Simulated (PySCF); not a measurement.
## How methods differ on the ionisation energy of Rf⁷¹⁺

Rf⁷¹⁺ [Ar] 3d10 4s2 4p3 (4S) → Rf⁷²⁺ [Ar] 3d10 4s2 4p2 (3P), as a difference of total energies. All numbers are calculated (PySCF 2.14, scalar relativity by spin-free X2C-1e, in an uncontracted even-tempered set (17 s from 13 bohr⁻², ratio 2.5; 14 p from 17 bohr⁻², ratio 2.5; 7 d from 30 bohr⁻², ratio 2.5; 4 f from 79 bohr⁻², ratio 2.7; 4 g from 120 bohr⁻², ratio 2.7)). Correlated levels: outer shells: [Ne] frozen; virtual orbitals above 40 to 60 times the deepest correlated orbital energy dropped. The calculations carry no spin-orbit coupling.

```json
{"method": "UHF", "ionisation energy (eV)": "5575.2"}
{"method": "LDA", "ionisation energy (eV)": "5576.1"}
{"method": "PBE", "ionisation energy (eV)": "5575.5"}
{"method": "PBE0", "ionisation energy (eV)": "5575.8"}
{"method": "r2SCAN", "ionisation energy (eV)": "5577.0"}
{"method": "PW91", "ionisation energy (eV)": "5576.3"}
{"method": "BP86", "ionisation energy (eV)": "5575.9"}
{"method": "MP2 (outer shells)", "ionisation energy (eV)": "5576.5"}
{"method": "SCS-MP2 (outer shells)", "ionisation energy (eV)": "5576.1"}
```

Spin-orbit coupling is strong in these open shells (close to jj coupling). The scalar numbers leave it out and a first-order estimate fails, so it can dominate the gap to the real levels.

Breit and QED terms and the two-electron picture change are absent.

For comparison: 5390 ± 60 eV (theoretical estimate listed by NIST; NIST Atomic Spectra Database, ionization energies).
